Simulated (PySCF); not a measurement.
Planning an excited-state job on `C[C@@H]1[SiH2]C[Si@H]1CF`.

Method: TDDFT CAM-B3LYP/def2-SVPD, vertical, gas phase, core orbitals frozen in the response (PySCF 2.14.0, density-fitted response routines). Geometry: GFN2-xTB. Work: 8 singlets by full TDDFT, 3 Tamm–Dancoff triplets, polarisability, density fitting. The command runs a driver script over a list of jobs; the input below is this job's line of settings and its coordinates in Å.

Command:
```bash
OMP_NUM_THREADS=1 python probes_run.py task.json out
```

Input:
```
{"job": {"kind": "uv", "xc": "CAM-B3LYP", "basis": "def2-SVPD", "nstates": 8, "ntriplets": 3}, "charge": 0, "multiplicity": 1}
C     -1.289763    -1.902438    -0.581883
C     -0.579567    -0.728324     0.081391
Si    -1.568354     0.928458     0.126852
C     -0.184408     1.704861    -0.955900
Si     0.833337     0.081202    -0.947879
C      2.460962     0.213081     0.058265
F      3.362386     1.026695    -0.601319
H     -2.154305    -2.214071     0.002512
H     -0.622915    -2.757724    -0.680701
H     -1.636116    -1.629241    -1.576006
H     -0.255189    -1.052096     1.072759
H     -2.876974     0.856076    -0.523858
H     -1.706814     1.516881     1.460724
H      0.313625     2.565971    -0.519450
H     -0.518134     2.013224    -1.942414
H      1.144440    -0.525311    -2.245496
H      2.959489    -0.750170     0.187246
H      2.309541     0.659244     1.043980
```

Hardware: an Arm Neoverse V1 with one thread, shared host with 32 logical CPUs at a one-minute load of 25. PySCF's memory limit was set to 1280 MB.

Problem. How large is the basis?

Solution. 239 functions for 72 electrons, with 896 fitting functions; the fitted three-index integrals, 896 × 239 × 240/2 numbers of 8 bytes, come to 200 MiB.

Problem. How long does the run take?

Solution. About 63 s. The SCF took 13 cycles.

Problem. Estimate the peak memory.

Solution. About 1.1 GiB. Peak memory is the resident size of the whole Python process, interpreter and libraries included.

The host was shared with other jobs, so the times are rough.

The run converged: HOMO -8.85 eV, LUMO 0.66 eV; lowest singlet 6.26 eV; lowest triplet 5.96 eV (Tamm–Dancoff); mean polarisability 98.5 au.
